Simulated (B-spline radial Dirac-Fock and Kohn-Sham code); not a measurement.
## Scattering functions of Ds³⁸⁺

System: the Ds³⁸⁺ ion in the configuration [Xe] 4f14 5d4 (predicted ground configuration).

The computed values come from an atomic code on a B-spline grid: configuration-average Dirac-Fock orbitals. f₀ is the Fourier transform of the spherical electron density, S the Waller-Hartree incoherent function, and s = sin θ/λ.

| s (Å⁻¹) | f₀ | S |
| --- | --- | --- |
| 0 | 72.000 | 0.000 |
| 0.06 | 71.837 | 0.135 |
| 0.07 | 71.778 | 0.183 |
| 0.09 | 71.634 | 0.302 |
| 0.11 | 71.455 | 0.448 |
| 0.13 | 71.241 | 0.623 |
| 0.16 | 70.856 | 0.934 |
| 0.2 | 70.227 | 1.436 |
| 0.25 | 69.266 | 2.190 |
| 0.31 | 67.878 | 3.248 |
| 0.38 | 65.975 | 4.646 |
| 0.47 | 63.169 | 6.610 |
| 0.58 | 59.367 | 9.120 |
| 0.71 | 54.637 | 12.083 |
| 0.88 | 48.556 | 15.821 |
| 1.09 | 41.815 | 20.157 |
| 1.35 | 35.027 | 24.975 |
| 1.67 | 28.694 | 29.891 |
| 2.06 | 22.990 | 34.744 |
| 2.55 | 18.039 | 39.966 |
| 3.15 | 14.513 | 45.539 |
| 3.89 | 12.074 | 51.069 |
| 4.81 | 9.675 | 55.799 |

f₀ starts at the number of electrons, 72, and has fallen to half at s ≈ 1.31 Å⁻¹. The sum of ⟨r²⟩ over the electrons is 6.157 bohr².
